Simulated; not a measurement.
```yaml
crystal:
  periodic: [true, true, true]
  atoms:
    - {symbol: C, position_ang: [1.355072, -1.757618, 0.602420]}
    - {symbol: C, position_ang: [0.468353, -0.704154, 0.170792]}
    - {symbol: N, position_ang: [-0.237118, 0.131714, -0.172573]}
    - {symbol: Cu, position_ang: [-1.383387, 1.479529, -0.728634]}
    - {symbol: S, position_ang: [-2.724876, 2.986941, -1.403997]}
    - {symbol: H, position_ang: [0.940798, -2.254395, 1.481419]}
    - {symbol: H, position_ang: [1.475866, -2.489328, -0.198221]}
    - {symbol: H, position_ang: [2.331298, -1.339954, 0.854300]}
    - {symbol: H, position_ang: [-2.226006, 3.947244, -0.605506]}
basis:
  gaussian: {orbitals: def2-mTZVPP}
hamiltonian: {xc: {name: wB97}, pseudopotentials: {relativity: scalar}}
output: {forces: true}
```

```sh
$ dft run in.yaml --threads 4 --pin off --events-out ev --progress --plain --max-ram 10444MiB
```

Shortened log:

```
Error: YAML parse error: error: line 2 column 3: crystal: missing field `lattice` (a structure is typed as `lattice` and `atoms`, a molecule's as `atoms` in Å alone, or read from a run's directory, `checkpoint`)
 --> <input>:2:3
1 | crystal:
2 |   periodic: [true, true, true]
3 |   atoms:
4 |     - {symbol: C, position_ang: [1.355072, -1.757618, 0.602420]}
```

**Question.** Something in this input is off. What?

**Answer.** The molecule is marked periodic without a cell. The input was rejected before any iteration.
